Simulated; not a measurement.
Exchange energies: the exact (Fock) value of the Kohn-Sham orbitals and density-functional approximations, in hartree. Species: Fr [Rn] 7s1; Mc [Rn] 5f14 6d10 7s2 7p3; Re73+ [He]. Method: non-relativistic Kohn-Sham, r2SCAN, spin-polarised, spherical densities, point nucleus; meta-GGA in the generalised Kohn-Sham scheme; computed with a radial shooting solver on a logarithmic mesh with Libxc functionals. Every spin shell is full or empty, so the densities are truly spherical. Functionals are evaluated on that one density, not self-consistently.

functional        Fr        Mc     Re73+
exact       -394.372  -620.501  -46.6490
LDA          -379.72   -600.23   -40.016
PBE          -392.84   -618.22   -45.679
PBEsol       -387.31   -610.61   -43.699
OPTX         -401.98   -634.50   -46.370
WC           -391.81   -616.93   -44.770
SOGGA        -387.29   -610.58   -43.595
G96          -396.02   -623.20   -46.464
EV93         -392.05   -616.56   -48.380
SCAN         -394.40   -620.02   -46.653
r2SCAN       -393.46   -618.71   -46.653
MS2          -391.57   -616.03   -46.654

Timing: 3 timed runs behind this took 0.05 to 0.32 s of wall time each, on one thread (processor not recorded).
